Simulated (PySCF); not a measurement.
NMR data simulated for an unnamed compound:

¹H NMR (600 MHz, computed): δ 7.11 (t, 1H), 4.77 (m, 2H), 4.73 (m, 2H), 3.80 (t, 2H), 2.51 (t, 2H), 1.09 (br s, 1H).

¹³C{¹H} NMR (computed): δ 184.9 (C), 160.8 (CH), 61.6 (CH2), 48.3 (CH2).

[PySCF: GIAO PBE0/pcSseg-1 shieldings; GFN2-xTB geometry; equivalent nuclei averaged; gas phase; single conformer; non-relativistic Hamiltonian]

Referencing at the same level of theory: ¹H (31.72 ppm) and ¹³C (186.93 ppm) against TMS.

Which of these does the molecule contain: an OH group, an ester, a Si–H bond, a non-aromatic C=C double bond, a vinyl group CH=CH2, an N-methyl group?

Answers


- An OH group: yes (δH 1.09 (br s)).
- An ester: no.
- A Si–H bond: yes (δH 4.73 (m)).
- A non-aromatic C=C double bond: yes.
- A vinyl group CH=CH2: no.
- An N-methyl group: no.

The data belong to SMILES C(O)CC1=C[SiH2][SiH2]1, C4H10OSi2; they needn't prove each group on their own.

Carbon signals by region: 2 in the far downfield region (above 160 ppm), 1 at 50–100 ppm, 1 below 50 ppm. Above 160 ppm: 184.9, fully substituted alkene carbon, 160.8, alkene CH.

The OH or NH signal is concentration- and solvent-dependent in practice; the value given is the gas-phase one. Shifts are as computed. Against solution values, carbons near 30 ppm lie about +3 ppm off and those near 130 ppm about +5 ppm. Of 1211 compounds with measured shifts, 218 miss one by over three times the rms of a fit or turn the order of signals round; such compounds aren't used in these exercises. Multiplicities follow the n + 1 count of equivalent neighbours, as no J values were calculated; m marks all less simple cases, F and P coupling included.

Cost: the PBE0/pcSseg-1 NMR shielding run behind this (17 atoms in its input) took 52 s of wall time on one thread of Arm Neoverse N1, with a peak memory of 0.83 GiB. The host was shared with other jobs, which can slow a run.
